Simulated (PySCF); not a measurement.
Substituent effects on chemical shifts

Parent skeleton `[CH2:1]=[CH:2][SiH2:3][C:4](=[CH2:5])[O:6][SiH3:7]`; one hydrogen on atom 3 is replaced by X. Hydrogens on one atom are averaged.

Computational details: GFN2-xTB structure, σ from GIAO-PBE0/pcSseg-1, in PySCF (non-relativistic Hamiltonian, no solvent, equivalent nuclei averaged, single conformer).

δ = σ(ref) − σ, references computed at the same level: ¹³C (σref 186.93) and ²⁹Si (σref 349.16) and ¹H (σref 31.72) vs TMS; ¹⁷O (σref 336.08) against H2O.

Parent (X = H): C1 145.4, C2 139.4, Si3 -50.8, C4 169.6, C5 108.5, O6 106.4, Si7 -46.6, H(C1) 6.42, H(C2) 6.52 ppm. Effects are Δδ = δ(X) − δ(H), positive for deshielding.

Known members:
```csv
X,C1,C2,Si3,C4,C5,O6,Si7,H(C1),H(C2)
NHCH3,+0.6,+7.0,+19.5,+0.1,-1.9,-7.4,+0.4,+0.05,-0.04
CONH2,-1.6,+0.2,+4.3,-1.2,+3.1,-4.7,+2.6,-0.05,+0.03
Cl,-0.5,+3.0,+26.0,-0.7,-0.3,-9.9,+2.4,+0.02,-0.16
OH,-3.8,+4.5,+18.5,+0.4,-3.5,-7.1,+2.5,+0.02,-0.37
vinyl,-1.1,+2.0,+20.2,+1.4,-1.8,-1.8,+0.5,-0.04,+0.06
```

Four more derivatives gave (Δδ, ppm):
| compound | C1 | C2 | Si3 | C4 | C5 | O6 | Si7 | H(C1) | H(C2) |
| --- | --- | --- | --- | --- | --- | --- | --- | --- | --- |
| 1 | -0.5 | +2.5 | +31.7 | -1.2 | -0.2 | -11.2 | +1.6 | +0.07 | +0.04 |
| 2 | -1.1 | -0.9 | +22.7 | -1.6 | +1.1 | +0.3 | +0.8 | +0.00 | +0.22 |
| 3 | +0.9 | -2.6 | +7.6 | -0.7 | +0.0 | +0.9 | +2.3 | +0.25 | +0.00 |
| 4 | -1.7 | +2.5 | -4.6 | +0.4 | -1.2 | -0.2 | -0.6 | -0.09 | -0.06 |

Task: Their substituents are CH2Cl, CHF2, F, propynyl. Which is which?

Result: 1: X = F (C=C[Si@H](F)C(=C)O[SiH3]); 2: X = CH2Cl (C=C[Si@@H](CCl)C(=C)O[SiH3]); 3: X = CHF2 (C=C[Si@@H](C(=C)O[SiH3])C(F)F); 4: X = propynyl (C=C[Si@H](C#CC)C(=C)O[SiH3]).

Experimental scales use liquid or dissolved standards, which lie at an offset from isolated H2O (liquid H2O: subtract about 36 ppm).

Time and hardware: 10 timed runs behind this (PBE0/pcSseg-1 NMR shielding; inputs of 17 to 22 atoms) took 20 to 84 s of wall time each (median 57 s), on one thread of various Arm Neoverse and Intel Xeon processors. The hosts were shared with other jobs, which can slow a run.
